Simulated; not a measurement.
Ionisation ladder of nickel, from Ni22+ to Ni27+. Each ion is in the ground configuration listed by NIST, and IE = E(next ion) - E(this ion), with E = 0 for the bare nucleus. All-electron calculation, Dirac Kohn-Sham, PBE, spin-unpolarised, spherical densities, finite nucleus; open shells fill j = l - 1/2 first; Fermi nuclear charge, rms radius 3.7757 fm. Program: a radial shooting solver on a logarithmic mesh with Libxc functionals.

species,configuration,E (hartree),"IE, Delta-SCF (eV)",<r> HOMO (bohr),"IE, NIST (eV)",kind,error (eV)
Ni22+,[He] 2s2 2p2,-1099.18458,2011.6,0.195,2008,semi-emp.,+3.5
Ni23+,[He] 2s2 2p1,-1025.26039,2129.7,0.192,2131,semi-emp.,-0.8
Ni24+,[He] 2s2,-946.99453,2300.3,0.223,2296,semi-emp.,+4.7
Ni25+,[He] 2s1,-862.46150,2396.1,0.221,2399.3,theory,-3.1
Ni26+,[He],-774.40605,10336.5,0.0536,10288.9,theory,+47.7
Ni27+,1s1,-394.54532,10736.1,0.0530,10775.4,theory,-39.3

Reference values: NIST Atomic Spectra Database (exp. = measured, semi-emp. = semi-empirical, theory = theoretical value adopted there). Errors are taken from the NIST values before rounding. The ionisation energy per charge of the ion left behind rises most, in proportion, at Ni26+ ([He]), from 92.158 to 382.83 eV. Against the entries that are not theoretical the mean signed error is +0.1 % and the largest +0.2 %. Spin polarisation and multiplet splitting are left out, so open shells lie too high by an amount that depends on their filling.

Beside tabulated values, note that spin-unpolarised runs miss the spin-polarisation part of the exchange energy of open shells.

Run times: 6 timed runs behind this needed 0.02 to 0.05 s of wall time each (median 0.03 s), on one thread (processor not recorded).
